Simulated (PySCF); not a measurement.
IK, singlet, geometry from GFN2-xTB (such geometries of metal compounds can be far from the true shape) (core potentials on I).

The PySCF input:
```python
from pyscf import gto, scf, dft, solvent

mol = gto.Mole()
mol.atom = '''
    K    -0.00000000   -0.00000000   -2.32381778
    I     0.00000000    0.00000000    0.83306675
'''
mol.basis = 'def2-svp'
mol.ecp = {'I': 'def2-svp'}
mol.verbose = 4
mol.build()

mf = dft.RKS(mol)
mf.xc = 'pbe0'
mf = mf.PCM()
mf.with_solvent.method = 'IEF-PCM'
mf.with_solvent.eps = 7.4257
mf.with_solvent.r_probe = 0.5
mf.kernel()
```

**Question.** What does this run give for the HOMO energy, Mulliken (on the basis functions themselves) charges in atom order, number of basis functions, dipole moment?

**Answer.** 
| Quantity | Value |
|---|---|
| HOMO energy | -5.94 eV |
| Mulliken (on the basis functions themselves) charges in atom order | K1 0.76, I2 -0.76 |
| number of basis functions | 50 |
| dipole moment | 12.64 D |
